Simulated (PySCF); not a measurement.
Predicted microwave data (PBE0-D3(BJ)/def2-SVP geometry optimisation, gas phase in PySCF) for one isomer of C6H11NSi2:

* Rotational constants: A = 1723, B = 556.0, C = 441.8 MHz
* Dipole components: |μa| = 0.88 D, |μb| = 3.74 D, |μc| = 0.21 D
* Inertial defect: -58.29 u·Å²
* κ: -0.82

**Question.** Which structure is it? (One computed conformer of each.)
A. `[NH2:1][SiH2:2][SiH2:3][c:4]1[cH:5][cH:6][cH:7][cH:8][cH:9]1` with H–N1–Si2–Si3 172° and -50°, N1–Si2–Si3–C4 39°, Si2–Si3–C4–C5 -79°
B. `[NH2:1][Si@@H:2]([SiH3:3])[c:4]1[cH:5][cH:6][cH:7][cH:8][cH:9]1` with H–N1–Si2–Si3 43° and -177°, N1–Si2–C4–C5 -31°
C. `[N:1]#[C:2]/[CH:3]=[CH:4]\[CH2:5][SiH2:6]/[CH:7]=[CH:8]/[SiH3:9]` with C3–C4–C5–Si6 -101°, C4–C5–Si6–C7 59°, C5–Si6–C7–C8 52°
D. `[N:1]#[C:2][Si@@H:3](/[CH:4]=[CH:5]/[SiH3:6])[CH:7]1[CH2:8][CH2:9]1` with C2–Si3–C4–C5 2°, C2–Si3–C7–C8 151°
E. `[SiH3:1][NH:2][SiH2:3][c:4]1[cH:5][cH:6][cH:7][cH:8][cH:9]1` with Si1–N2–Si3–C4 -134°, N2–Si3–C4–C5 -151°

**Answer.** D. It is N#C[Si@@H](/C=C/[SiH3])C1CC1, an asymmetric top, point group C1. The candidates at the same level (rigid rotor, commonest isotopes):

| SMILES | A (MHz) | B (MHz) | C (MHz) | μa (D) | μb (D) | μc (D) | Δ (u·Å²) | point group | rotor |
| --- | --- | --- | --- | --- | --- | --- | --- | --- | --- |
| N[Si@@H]([SiH3])c1ccccc1 | 2099 | 659.2 | 610.0 | 0.29 | 1.35 | 0.52 | -178.81 | C1 | near-prolate asymmetric top |
| N#C[Si@@H](/C=C/[SiH3])C1CC1 | 1723 | 556.0 | 441.8 | 0.88 | 3.74 | 0.21 | -58.29 | C1 | asymmetric top |
| N[SiH2][SiH2]c1ccccc1 | 2113 | 691.7 | 620.4 | 1.04 | 1.33 | 0.82 | -155.24 | C1 | near-prolate asymmetric top |
| N#C/C=C\C[SiH2]/C=C/[SiH3] | 1282 | 845.4 | 567.7 | 2.63 | 1.89 | 1.72 | -101.72 | C1 | asymmetric top |
| [SiH3]N[SiH2]c1ccccc1 | 3207 | 531.8 | 467.1 | 0.94 | 0.51 | 0.85 | -25.89 | C1 | near-prolate asymmetric top |

`N[SiH2][SiH2]c1ccccc1` has C 40 % too high; `[SiH3]N[SiH2]c1ccccc1` has A 86 % too high; `N#C/C=C\C[SiH2]/C=C/[SiH3]` has B 52 % too high; `N[Si@@H]([SiH3])c1ccccc1` has C 38 % too high. No structure here is proved a minimum.

Time and hardware: 5 timed runs behind this (PBE0-D3(BJ)/def2-SVP geometry optimisation; inputs of 20 atoms) took 1.8 to 5.6 min of wall time each (median 3.8 min), on one thread of AMD EPYC 9B45 or Arm Neoverse V1. The hosts were shared with other jobs.
